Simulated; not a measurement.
```yaml
crystal:
  periodic: [false, false, false]
  atoms:
    - {symbol: In, position_ang: [-0.354224, -0.566400, -1.882779]}
    - {symbol: N, position_ang: [-0.393099, -0.580065, 0.702751]}
    - {symbol: C, position_ang: [0.292856, 0.456708, 1.657880]}
    - {symbol: C, position_ang: [-0.048568, 0.099995, 3.197431]}
    - {symbol: C, position_ang: [1.882310, 0.380506, 1.405342]}
    - {symbol: C, position_ang: [-0.268809, 1.919906, 1.284519]}
    - {symbol: H, position_ang: [-1.456793, -0.605462, 0.903306]}
    - {symbol: H, position_ang: [-0.040686, -1.575718, 0.939768]}
    - {symbol: H, position_ang: [-1.197326, 0.134776, 3.392423]}
    - {symbol: H, position_ang: [0.454465, 0.858048, 3.923728]}
    - {symbol: H, position_ang: [0.334589, -0.964569, 3.477774]}
    - {symbol: H, position_ang: [2.297600, -0.681989, 1.645451]}
    - {symbol: H, position_ang: [2.141271, 0.623011, 0.298571]}
    - {symbol: H, position_ang: [2.437325, 1.138692, 2.090583]}
    - {symbol: H, position_ang: [-0.026085, 2.189780, 0.180430]}
    - {symbol: H, position_ang: [-1.425217, 1.974775, 1.418313]}
    - {symbol: H, position_ang: [0.206049, 2.724915, 1.976658]}
    - {symbol: C, position_ang: [1.914079, -0.742700, -2.308040]}
    - {symbol: H, position_ang: [2.423251, -1.497961, -1.582325]}
    - {symbol: H, position_ang: [2.458667, 0.282366, -2.217253]}
    - {symbol: H, position_ang: [2.077288, -1.135490, -3.392505]}
    - {symbol: C, position_ang: [-1.478842, 1.411909, -2.313557]}
    - {symbol: H, position_ang: [-1.959330, 1.364550, -3.373796]}
    - {symbol: H, position_ang: [-0.773905, 2.337767, -2.284239]}
    - {symbol: H, position_ang: [-2.338955, 1.580669, -1.546433]}
    - {symbol: C, position_ang: [-1.615855, -2.516787, -1.887681]}
    - {symbol: H, position_ang: [-2.638562, -2.368365, -1.348305]}
    - {symbol: H, position_ang: [-1.055069, -3.401114, -1.376255]}
    - {symbol: H, position_ang: [-1.848414, -2.841763, -2.981759]}
basis:
  gaussian: {orbitals: def2-SVPD, nuclear_model: gaussian}
total_charge: -1
magnetization: {spin_polarized: true, initial_magnetization: 1}
hamiltonian: {xc: {name: PBE0}}
scf: {lower_state_search: light}
output: {forces: true}
```

```sh
$ dft run in.yaml --threads 2 --pin off --events-out ev --progress --plain --max-ram 22528MiB --backend cuda --devices 0, --max-vram 18GiB
```

It prints (some lines left out):

```
Functional definition: PBE0
3053 factors; their error is unknown
mean field evaluation 1: about -14213.7123 eV, gradient 5.5e1 eV
mean field evaluation 2: about -14199.3620 eV, gradient 7.2e1 eV
mean field evaluation 4: about -14229.9666 eV, gradient 5.2e0 eV
mean field evaluation 8: about -14230.1497 eV, gradient 2.0e-1 eV
mean field evaluation 16: about -14230.1244 eV, gradient 1.6e-3 eV
mean field evaluation 32: about -14229.9188 eV, gradient 4.1e0 eV
mean field -14230.12444045 eV, -522.9474276617 hartree, gradient 5.5e-5 eV, S^2 0.750447; 3 other end points of the search recorded, 0 dependent functions left out
reference -14230.12451370 eV, -522.9474303535 hartree; 46, 45 occupied and 306, 307 virtual orbitals, 3053 factors
Total energy: -14230.12451370 eV, -522.9474303535 hartree
Atom 0 at    -0.354224    -0.566400    -1.882779 Å, force    -0.134141    -0.170241     0.347748 eV/Å
Atom 1 at    -0.393099    -0.580065     0.702751 Å, force    -0.205565    -0.225393     1.451394 eV/Å
Atom 2 at     0.292856     0.456708     1.657880 Å, force    -0.128974    -0.217518    -0.172658 eV/Å
Atom 3 at    -0.048568     0.099995     3.197431 Å, force    -0.000550    -0.002593    -0.057171 eV/Å
Atom 4 at     1.882310     0.380506     1.405342 Å, force    -0.122960    -0.032331    -0.003735 eV/Å
Atom 5 at    -0.268809     1.919906     1.284519 Å, force     0.000166    -0.137892    -0.004230 eV/Å
Atom 6 at    -1.456793    -0.605462     0.903306 Å, force     1.892328     0.118760    -0.249670 eV/Å
Atom 7 at    -0.040686    -1.575718     0.939768 Å, force    -0.565440     1.802614    -0.315321 eV/Å
Atom 8 at    -1.197326     0.134776     3.392423 Å, force     1.759978    -0.063220    -0.417294 eV/Å
Atom 9 at     0.454465     0.858048     3.923728 Å, force    -0.678267    -1.036790    -1.143285 eV/Å
Atom 10 at     0.334589    -0.964569     3.477774 Å, force    -0.587084     1.621424    -0.546989 eV/Å
Atom 11 at     2.297600    -0.681989     1.645451 Å, force    -0.753769     1.595160    -0.372026 eV/Å
Atom 12 at     2.141271     0.623011     0.298571 Å, force    -0.493855    -0.378313     1.723415 eV/Å
Atom 13 at     2.437325     1.138692     2.090583 Å, force    -0.910832    -1.067007    -0.982974 eV/Å
Atom 14 at    -0.026085     2.189780     0.180430 Å, force    -0.340477    -0.500074     1.720491 eV/Å
Atom 15 at    -1.425217     1.974775     1.418313 Å, force     1.777904    -0.204205    -0.196876 eV/Å
Atom 16 at     0.206049     2.724915     1.976658 Å, force    -0.625678    -1.260701    -0.985930 eV/Å
Atom 17 at     1.914079    -0.742700    -2.308040 Å, force     0.744526    -0.095298    -0.245659 eV/Å
Atom 18 at     2.423251    -1.497961    -1.582325 Å, force    -0.792286     1.099679    -1.031609 eV/Å
Atom 19 at     2.458667     0.282366    -2.217253 Å, force    -0.804610    -1.481237    -0.138299 eV/Å
Atom 20 at     2.077288    -1.135490    -3.392505 Å, force    -0.237250     0.586131     1.566034 eV/Å
Atom 21 at    -1.478842     1.411909    -2.313557 Å, force    -0.410704     0.627362    -0.237113 eV/Å
Atom 22 at    -1.959330     1.364550    -3.373796 Å, force     0.711510     0.074947     1.536754 eV/Å
Atom 23 at    -0.773905     2.337767    -2.284239 Å, force    -1.008758    -1.352952    -0.053717 eV/Å
Atom 24 at    -2.338955     1.580669    -1.546433 Å, force     1.269172    -0.297028    -1.096699 eV/Å
Atom 25 at    -1.615855    -2.516787    -1.887681 Å, force    -0.427260    -0.638032    -0.165295 eV/Å
Atom 26 at    -2.638562    -2.368365    -1.348305 Å, force     1.522382    -0.160693    -0.753629 eV/Å
Atom 27 at    -1.055069    -3.401114    -1.376255 Å, force    -0.779556     1.338694    -0.711782 eV/Å
Atom 28 at    -1.848414    -2.841763    -2.981759 Å, force     0.330049     0.456746     1.536125 eV/Å
Dipole moment:     0.282821     0.420461     0.794191 e Å
```

Hardware: 2 threads of AMD EPYC 7R13 on a shared host and a share (18 GiB) of an NVIDIA H100 80GB HBM3. Wall time 9 s, peak host memory 1.2 GiB.

In the def2 sets In takes a core potential; there is no spin–orbit coupling.

The dipole of an ion depends on the origin.
